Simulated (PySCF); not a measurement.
# Magnetisability: `Cn1cc[n+](C)[c-]1->[Cu][Cl]`, C5H8ClCuN2

Geometry (Å), atoms numbered from 1 in this order:
```xyz
17

Cu    0.198    0.060   -2.393
C     0.036    0.009   -0.489
N    -0.405    0.995    0.322
C    -0.864    2.285   -0.113
C    -0.364    0.597    1.629
C     0.114   -0.670    1.638
N     0.352   -1.012    0.336
C     0.866   -2.287   -0.082
H    -1.909    2.430    0.166
H    -0.263    3.075    0.341
H    -0.770    2.339   -1.198
H    -0.671    1.233    2.433
H     0.300   -1.340    2.451
H     0.952   -2.286   -1.168
H     1.849   -2.463    0.357
H     0.192   -3.087    0.225
Cl    0.387    0.122   -4.455
```

Computed with GIAO PBE0/def2-SVP (def2-TZVP on Cu) magnetisability, rotational g tensor and spin-rotation constants, non-relativistic, gas phase (PySCF). Geometry: GFN2-xTB.

Problem. What are the magnetisability and the molar susceptibility?

Solution. Isotropic -1777 × 10⁻³⁰ J/T², or -107.0 × 10⁻⁶ cm³/mol; principal values -2124, -1612, -1595 × 10⁻³⁰ J/T², anisotropy 521 × 10⁻³⁰ J/T² (root of half the summed squared differences of the principal values). The susceptibility is in cgs units.

Problem. Split it along the inertial axes a, b, c into diamagnetic and paramagnetic parts about the centre of mass, with the quadrupole moment.

Solution. 
| axis | χ (10⁻⁶ cm³/mol) | diamagnetic (10⁻⁶ cm³/mol) | paramagnetic (10⁻⁶ cm³/mol) | summed x² of all electrons (Å²) | quadrupole Θ (D Å) |
| --- | --- | --- | --- | --- | --- |
| a | -96.0 | -733.6 | 637.6 | 423.1 | -13.46 |
| b | -97.1 | -1869.9 | 1772.8 | 155.3 | +18.86 |
| c | -127.9 | -2454.1 | 2326.2 | 17.6 | -5.39 |

Anisotropies 2χaa − χbb − χcc = +32.9 and 2χbb − χaa − χcc = +29.8 × 10⁻⁶ cm³/mol. Θ is traceless in Buckingham's convention.

Problem. And the rotational g tensor?

Solution. 
| axis | rotational constant (GHz) | g | nuclear part | electronic part |
| --- | --- | --- | --- | --- |
| a | 2.0957 | -0.0120 | 0.6157 | -0.6277 |
| b | 0.6367 | -0.0090 | 0.5213 | -0.5303 |
| c | 0.4914 | +0.0035 | 0.5405 | -0.5370 |

Asymmetric top; isotopes 12C, 35Cl, 63Cu, 1H, 14N; no vibrational averaging.

Timing: the PySCF run behind this (17 atoms in its input) needed 43 s of wall time on one thread of Arm Neoverse V2, with a peak memory of 1.3 GiB. The host was shared with other jobs, which can slow a run.
